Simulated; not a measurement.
Two members of one family (Cr(III)(chelate)3), computed with an electronic-structure code in the gas phase. HOMO and LUMO are taken over both spins. Binding counts from free atoms in the multiplicity of their measured ground term, without zero-point energy. Names give formal oxidation states. The structures are stationary points that may keep the symmetry of their start. Remarks come from the PBE and PBE0 runs and from stability tests at other levels; not every state was tested.

First: mer-Cr(acnac)3 (quartet, charge 0, PBE-D4/def2-SVP geometry).

Cartesian coordinates in Å:
```
Cr -0.003 -0.012 -0.025
O 1.901 0.293 -0.424
C 2.456 1.315 -0.975
C 3.967 1.263 -1.024
C 1.776 2.423 -1.514
C 0.360 2.556 -1.548
C -0.243 3.753 -2.255
N -0.451 1.665 -1.002
H 4.411 2.121 -1.563
H 4.369 1.239 0.011
H 4.289 0.318 -1.507
H 2.375 3.221 -1.973
H 0.530 4.454 -2.621
H -0.925 4.306 -1.575
H -0.848 3.421 -3.125
H -1.453 1.855 -1.124
O 0.448 -1.637 0.999
C 0.695 -1.775 2.252
C 1.031 -3.188 2.679
C 0.679 -0.742 3.204
C 0.395 0.618 2.904
C 0.401 1.625 4.035
N 0.123 1.041 1.681
H 1.204 -3.278 3.768
H 0.207 -3.868 2.380
H 1.937 -3.530 2.138
H 0.903 -0.998 4.248
H 0.672 1.164 5.003
H -0.602 2.091 4.143
H 1.121 2.444 3.824
H -0.060 2.049 1.617
O -1.926 -0.296 0.253
C -2.726 -1.089 -0.377
C -4.126 -1.151 0.196
C -2.397 -1.858 -1.503
C -1.117 -1.861 -2.129
C -0.906 -2.738 -3.346
N -0.111 -1.134 -1.683
H -4.816 -1.757 -0.420
H -4.086 -1.579 1.220
H -4.529 -0.123 0.300
H -3.181 -2.490 -1.941
H -1.844 -3.213 -3.686
H -0.176 -3.542 -3.114
H -0.486 -2.146 -4.186
H 0.761 -1.230 -2.218
```

```csv
level,HOMO (eV),LUMO (eV),gap (eV),binding per atom (eV)
PBE-D4/def2-SVP,-3.74,-2.25,1.49,4.75
PBE-D4/def2-TZVP,-3.83,-2.39,1.44,4.68
r2SCAN-D4/def2-TZVP,-4.27,-2.09,2.18,4.54
PBE0-D4/def2-SVP,-5.32,-1.19,4.13,4.62
PBE0-D4/def2-TZVP,-5.42,-1.31,4.10,4.55
```

Metal–donor distances: 3 × O 1.96 to 1.97 Å, 3 × N 1.99 to 2.01 Å. Remarks: spin-contaminated (⟨S²⟩ up to 1.74) (doublet).

Second: fac-Cr(maa)3 (quartet, charge 0, PBE-D4/def2-SVP geometry).

```xyz
46

Cr   -0.3122    0.0896    0.1028
O    -1.0271   -0.1734    1.8837
C    -1.0131   -1.2563    2.5844
C    -1.7068   -1.1444    3.9222
C    -0.4274   -2.4691    2.1986
C     0.2364   -2.6367    0.9544
O     0.7481   -3.8687    0.7431
C     1.4151   -4.0733   -0.5035
O     0.3938   -1.7674    0.0467
H    -1.2456   -0.3226    4.5081
H    -2.7675   -0.8619    3.7607
H    -1.6618   -2.0822    4.5060
H    -0.4711   -3.3377    2.8669
H     1.7421   -5.1285   -0.5029
H     2.2929   -3.4008   -0.6048
H     0.7360   -3.8812   -1.3593
O    -0.9809    1.9085    0.0836
C    -0.3989    2.9656    0.5377
C    -1.2158    4.2306    0.4172
C     0.8798    3.0091    1.1097
C     1.6937    1.8547    1.2546
O     2.8990    2.0750    1.8233
C     3.7391    0.9314    1.9903
O     1.4096    0.6694    0.9108
H    -1.4985    4.3862   -0.6442
H    -2.1630    4.1077    0.9819
H    -0.6793    5.1224    0.7913
H     1.2888    3.9611    1.4692
H     4.6633    1.3022    2.4680
H     3.9745    0.4592    1.0141
H     3.2538    0.1673    2.6333
O    -1.9679   -0.5453   -0.6763
C    -2.2808   -0.5964   -1.9262
C    -3.6802   -1.0927   -2.2014
C    -1.4433   -0.2357   -2.9900
C    -0.1176    0.2351   -2.7957
O     0.5534    0.5325   -3.9300
C     1.8883    1.0164   -3.7679
O     0.4834    0.3969   -1.6924
H    -3.8072   -2.1005   -1.7570
H    -4.4091   -0.4276   -1.6936
H    -3.9133   -1.1354   -3.2815
H    -1.8037   -0.3119   -4.0231
H     2.2633    1.2175   -4.7873
H     2.5301    0.2652   -3.2641
H     1.9073    1.9462   -3.1616
```

**Question.** What does the change do? Estimate second minus first.

**Answer.** 
| level | Δ HOMO (eV) | Δ LUMO (eV) | Δ gap (eV) | Δ binding per atom (eV) |
| --- | --- | --- | --- | --- |
| PBE-D4/def2-SVP | -0.73 | -0.14 | 0.58 | 0.15 |
| PBE-D4/def2-TZVP | -0.65 | -0.06 | 0.59 | 0.13 |
| r2SCAN-D4/def2-TZVP | -0.76 | -0.05 | 0.71 | 0.13 |
| PBE0-D4/def2-SVP | -0.86 | -0.12 | 0.74 | 0.12 |
| PBE0-D4/def2-TZVP | -0.80 | -0.01 | 0.80 | 0.11 |

Metal–donor distances: 6 × O 1.94 to 1.99 Å. Remarks: spin-contaminated (⟨S²⟩ up to 1.75) (doublet).

Wall times with 46 atoms in the input: PBE-D4/def2-TZVP single point (3 runs), 8 to 12 s each; PBE-D4/def2-SVP single point (2 runs), 7 to 22 s each; PBE0-D4/def2-TZVP single point (2 runs), 13 to 20 s each; r2SCAN-D4/def2-TZVP single point (2 runs), 10 to 26 s each; PBE0-D4/def2-SVP single point (2 runs), 9.5 to 27 s each; PBE-D4/def2-SVP relaxation (2 runs), 22 to 39 s each. They ran on one NVIDIA H100 GPU, with 2 to 4 threads of AMD EPYC 7R13. Launch command of the longest: `dft run in.yaml --threads 2 --pin off --events-out ev --progress --plain --max-ram 32768MiB --backend cuda --devices 0, --max-vram 18GiB`. This isn't a like-for-like benchmark. The hosts and some GPUs were shared, so the times are rough. The program was a development build.
